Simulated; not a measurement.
Born–Oppenheimer molecular dynamics of CHGaO2 (5 atoms, charge 0, multiplicity 1). It starts from a relaxed structure.

All numbers below come from an electronic-structure code, RKS B3LYP/def2-SVP.

| Item | Value |
| --- | --- |
| ensemble | NVT, Langevin thermostat |
| time step | 1 fs |
| steps asked | 150 |
| set temperature | 100 K |
| friction | 0.05 /fs |
| temperature schedule | 37 steps to 100 K, then 113 steps to 10 K |
| seed | 147520 |

First frame:

```xyz
5
Properties=species:S:1:pos:R:3
O 1.649 -1.670 1.533
C 0.910 -1.062 0.876
O 0.167 -0.453 0.216
Ga -0.709 2.044 -1.050
H -1.967 1.068 -1.617
```

**Question.** How far do the bonds stretch over the last three quarters of this one trajectory? (Pairs bonded in most of those frames.)

**Answer.** 
| bond | mean (Å) | spread (Å) | shortest | longest |
| --- | --- | --- | --- | --- |
| O1–C2 | 1.161 | 0.006 | 1.15 | 1.18 |
| C2–O3 | 1.167 | 0.006 | 1.15 | 1.18 |
| Ga4–H5 | 1.690 | 0.021 | 1.65 | 1.73 |

Mean temperature of the second half: 50 K. The schedule's set-point averaged 40 K over the second half and the system 50 K, so it lags behind the ramp. A run of 0.15 ps of so small a system gives no equilibrium averages.

The run took 7.1 min on 1 thread of Arm Neoverse N1 (shared host), peak memory 0.16 GiB.
